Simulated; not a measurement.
Species: Fr. Configuration: [Rn] 7s1. Calculated with a radial shooting solver on a logarithmic mesh with Libxc functionals: scalar-relativistic Kohn-Sham, PBE, spin-polarised, spherical densities, finite nucleus; open shells are filled with parallel spins first (spin-orbit coupling, left out, can overturn this in heavy ions); Fermi nuclear charge, rms radius 5.6951 fm; hard spherical wall at 1.5 bohr.

Unscreened Slater integrals over Kohn-Sham orbitals (eV). They are taken over the spin-up orbitals. Empty in this configuration: 6d.

\begin{tabular}{lr}
integral & value \\ \hline
F0(7s,7s) & 27.529 \\
F0(7s,6p) & 26.934 \\
G1(7s,6p) & 3.3105 \\
F0(7s,6s) & 26.597 \\
G0(7s,6s) & 2.7379 \\
F0(7s,5d) & 27.258 \\
G2(7s,5d) & 2.7682 \\
F0(7s,6d) & 27.466 \\
G2(7s,6d) & 3.8228 \\
F0(6p,6p) & 26.592 \\
F2(6p,6p) & 12.879 \\
F0(6p,6s) & 26.280 \\
G1(6p,6s) & 16.359 \\
F0(6p,5d) & 26.818 \\
F2(6p,5d) & 13.136 \\
G1(6p,5d) & 3.9798 \\
G3(6p,5d) & 4.5195 \\
F0(6p,6d) & 27.052 \\
F2(6p,6d) & 12.737 \\
G1(6p,6d) & 16.459 \\
G3(6p,6d) & 9.9299 \\
F0(6s,6s) & 26.023 \\
F0(6s,5d) & 26.551 \\
G2(6s,5d) & 5.3071 \\
F0(6s,6d) & 26.682 \\
G2(6s,6d) & 10.884 \\
F0(5d,5d) & 27.670 \\
F2(5d,5d) & 15.707 \\
F4(5d,5d) & 11.169 \\
F0(5d,6d) & 27.266 \\
F2(5d,6d) & 13.083 \\
F4(5d,6d) & 8.4392 \\
G0(5d,6d) & 2.8242 \\
G2(5d,6d) & 4.2707 \\
G4(5d,6d) & 4.2015 \\
F0(6d,6d) & 27.603 \\
F2(6d,6d) & 12.770 \\
F4(6d,6d) & 8.6346 \\
\end{tabular}

Run time: the calculation behind this needed 0.38 s of wall time on one thread (processor not recorded).
